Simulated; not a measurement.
Question: All-electron atom: the americium ion Am77+ in [Ar] (the NIST ground configuration). All-electron calculation, Dirac Kohn-Sham, PBE, spin-unpolarised, spherical densities, finite nucleus; Fermi nuclear charge, rms radius 5.9048 fm. Program: a radial shooting solver on a logarithmic mesh with Libxc functionals.

Spin-orbit splittings of the eigenvalues, e(l+1/2) - e(l-1/2), with zeta = 2 splitting/(2l+1) and mean radii in bohr:

shell  occ.  splitting (eV)  zeta (eV)  <r> j=l-1/2  <r> j=l+1/2
2p        6               ?          ?      0.04300      0.05338
3p        6            1217      811.1       0.1234       0.1393
3d        0           259.2      103.7       0.1184       0.1231

Estimate the 2p splitting.

Answer: 4562 eV (zeta = 3041 eV).

Timing: the calculation behind this took 0.05 s of wall time on one thread (processor not recorded).
